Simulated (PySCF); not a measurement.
The same groups moved round the core (pyridine boryl). Gas-phase values, no solvent. One relaxed conformer stands for each flexible species; it need not be the lowest. Strings in code marks are SMILES.

The vertical ionisation energy (Delta-SCF) from two functionals at the same geometries (B3LYP-D3(BJ)/def2-SVP), both in PySCF: PBE-D3(BJ)/def2-TZVP and M06-2X/def2-TZVP. Delta-SCF ions had no search for a lower state. 

```csv
species,M06-2X/def2-TZVP (eV)
`Bc1ncccc1`,9.51
`c1c(B)cncc1`,9.74
`c1nccc(B)c1`,9.85
```

What does PBE-D3(BJ)/def2-TZVP give for each?


- `Bc1ncccc1`: 9.07
- `c1c(B)cncc1`: 9.23
- `c1nccc(B)c1`: 9.28
Over these rows, drawn at random from the members with no instability flagged (it was tested for open shells, ions and some series alone), PBE minus M06-2X: mean -0.51 eV, from -0.57 eV to -0.44 eV.
